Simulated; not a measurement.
Reaction (ligand exchange at the Al–N bond): `[NH2][Al]([F])[F]` + CH₃SH → `C[S][Al]([F])[F]` + NH₃

Computed with an electronic-structure code on PBE0-D4/def2-TZVP structures; ΔE is electronic, products minus reactants. CCSD(T)/CBS is the MP2 limit (def2-TZVPP, def2-QZVPP) plus CCSD(T) − MP2 in def2-TZVPP, frozen cores. This one scheme is used for every species. DFT in def2-TZVPP. B3LYP here is the variant with VWN-RPA as its local correlation; programs differ in this. HSE06 is defined as in plane-wave codes. One conformer a species, not always the lowest.

`[NH2][Al]([F])[F]`:

Z-matrix (Å, degrees):
```
N
Al 1 1.745
H 1 1.006 2 124.4
H 1 1.006 2 124.5 3 -179.9
F 2 1.640 1 120.7 3 -0.1
F 2 1.640 1 120.7 3 180.0
```

CH₃SH:

Cartesian coordinates in Å:
```
C -0.455 0.156 0.101
S 1.349 0.204 0.176
H -0.816 0.275 -0.920
H -0.805 1.001 0.694
H -0.849 -0.761 0.537
H 1.575 -0.876 -0.587
```

`C[S][Al]([F])[F]`:

Cartesian coordinates in Å:
```
C 0.877 0.973 -0.443
S -0.890 0.612 -0.744
Al -1.157 -1.134 0.470
F -2.609 -1.887 0.552
F 0.097 -1.739 1.340
H 1.408 0.903 -1.390
H 0.953 1.989 -0.057
H 1.320 0.283 0.272
```

NH₃:

```xyz
4

N    -0.003    0.274    0.064
H     0.107    0.122   -0.931
H     0.757   -0.209    0.525
H    -0.861   -0.187    0.342
```

```tsv
level	ΔE (kJ/mol)	difference from CCSD(T)/CBS
revPBE-D4	-19.0	-7.1
r2SCAN-D4	-14.0	-2.1
PBE	-16.2	-4.3
B3LYP	-5.6	6.3
r2SCANh	-12.8	-0.9
HSE06	-14.6	-2.7
CCSD(T)/def2-SVP	-6.8	5.1
MP2/def2-TZVPP	-9.6	2.3
SCS-MP2/def2-QZVPP	-7.6	4.3
MP2/CBS(def2)	-12.8	-0.9
CCSD(T)/CBS	-11.9	0
```

Largest T1 diagnostic among the species: 0.012.

The D4 term adds −4.4 kJ/mol with B3LYP and −2.5 kJ/mol with PBE0; it sums over pairs of atoms, weighted by their polarisabilities, and B3LYP, whose exchange is more repulsive, gets the larger term. In def2-TZVPP, CCSD(T) changes the Hartree–Fock value by −7.2 kJ/mol (the triples alone add −2.9 kJ/mol) and MP2 changes it by −8.1 kJ/mol. Leaving LDA and LC-ωPBE aside and taking each functional with its dispersion term where it has one, the values, not all of them listed here, spread over 14.2 kJ/mol, from revPBE-D4 to CAM-B3LYP-D4. LDA lies +3.5 kJ/mol from PBE without D4.

CCSD(T)/CBS has its own doubt, a few kJ/mol and more with outer-core shells, so smaller differences from it don't rank the levels.

Wall-clock times of runs on species here (4 to 8 atoms): revPBE-D4/def2-TZVPP single point (4 runs), 0.3 to 4.7 s each; LC-wPBE/def2-TZVPP single point (3 runs), 0.4 to 1.1 s each; PBE-D4/def2-TZVPP single point (4 runs), 0.4 to 6 s each; r2SCAN-D4/def2-TZVPP single point (4 runs), 0.65 to 12 s each; CCSD(T)/def2-QZVPP single point (2 runs), 10 to 14 s each; MP2/def2-QZVPP single point (2 runs), 7.5 to 42 s each. They ran on 2 to 4 threads of various AMD EPYC, Arm Neoverse and Intel Xeon processors (where recorded). Some hosts were shared, and the program was a development build.
